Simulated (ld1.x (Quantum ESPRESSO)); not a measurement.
Scattering properties, PAW potential for Am (Z = 95)

| Item | Value |
| --- | --- |
| Element | americium |
| Generator | ld1.x (Quantum ESPRESSO) 7.5 |
| Type | PAW |
| Functional | PBE |
| Relativity | scalar-relativistic |
| Frozen core | [Xe] 4f14 5d10 |
| Valence charge | 17 |
| Reference configuration | 5f7 6s2 6p6 6d0 7s1 7p1 |
| Partial waves | 6s (bound): rcut 1.75, rcutus 2.25 bohr; 7s (bound): rcut 1.75, rcutus 2.25 bohr; 6p (bound): rcut 2.60, rcutus 2.80 bohr; 7p (bound): rcut 2.60, rcutus 2.80 bohr; 6d (bound, empty): rcut 2.80, rcutus 3.35 bohr; 6d channel at 3.75 Ry: rcut 2.80, rcutus 3.35 bohr; 5f (bound): rcut 1.45, rcutus 1.70 bohr; 5f channel at 0.8 Ry: rcut 1.45, rcutus 1.70 bohr |
| Local potential | all-electron potential smoothed inside 2.15 bohr (lloc = -1) |
| Core correction | Bessel-smoothed model core, default radius (core density twice the valence density) |
| Augmentation charge | BESSEL, radius 1.50 bohr |

The phase is arctan(r·u′/u) with u = r·R(r), unwrapped; energies in Ry, scanned from -6 to 5 Ry. A pole is an energy at which the radial function vanishes at the test radius. The pseudo phase is shifted by a multiple of π to meet the all-electron one at the reference energy, and phase errors are pseudo minus all-electron; the curves can meet again beyond the range given. Levels narrower than the energy grid can be missing from the lists of poles.

Problem. For each channel, where are the poles, and over which energies does the pseudopotential scatter like the atom?

Solution.

| channel | radius (bohr) | reference energy (Ry) | poles, all-electron | poles, pseudo | unbroken range about the reference energy with phases within 0.05 rad | phase error 1 Ry above the reference energy (rad) |
| --- | --- | --- | --- | --- | --- | --- |
| s | 3.63 | -0.36 | -3.84, 0.81 | -3.84, 0.81 | below 2.8 | +0.000 |
| p | 3.63 | -0.12 | -1.75, 2.04 | -1.75, 1.99 | below 3.5 | -0.004 |
| d | 3.63 | -0.17 | 0.29, 3.98 | 0.29, 3.98 | below 1.5 | -0.008 |
| f | 3.63 | -0.30 | -0.27, 2.50 | -0.27, 2.50 | the whole range | +0.000 |

The ghost test of this file was not conclusive. Its overlap operator is not positive definite in a basis up to 400 Ry (lowest eigenvalue p -0.09), so the file is unfit for use: the generalised eigenproblem breaks down once the basis is large enough, and its test numbers describe a broken file.

Phases in the p channel:

```tsv
E (Ry)	all-electron	pseudo
-6.00	1.453	1.453
-5.74	1.450	1.450
-5.48	1.447	1.447
-5.22	1.444	1.444
-4.96	1.440	1.440
-4.70	1.436	1.436
-4.44	1.431	1.431
-4.18	1.426	1.426
-3.92	1.420	1.420
-3.66	1.414	1.414
-3.40	1.406	1.406
-3.14	1.397	1.397
-2.88	1.386	1.386
-2.62	1.371	1.371
-2.36	1.349	1.348
-2.10	1.299	1.299
-1.84	-0.266	-0.266
-1.58	-1.726	-1.726
-1.32	-1.786	-1.786
-1.06	-1.829	-1.829
-0.80	-1.879	-1.879
-0.54	-1.950	-1.950
-0.28	-2.067	-2.067
-0.02	-2.308	-2.308
0.24	-2.913	-2.915
0.50	-3.832	-3.837
0.76	-4.284	-4.289
1.02	-4.473	-4.477
1.28	-4.572	-4.577
1.54	-4.635	-4.640
1.80	-4.679	-4.685
2.06	-4.715	-4.722
2.32	-4.746	-4.754
2.58	-4.775	-4.786
2.84	-4.805	-4.821
3.10	-4.839	-4.863
3.36	-4.882	-4.919
3.62	-4.942	-5.009
3.88	-5.041	-5.187
4.14	-5.242	-5.679
4.40	-5.807	-6.799
4.66	-6.892	-7.366
4.92	-7.387	-7.561
```

Timing: the run behind this took 4.5 s on one thread (processor not recorded).
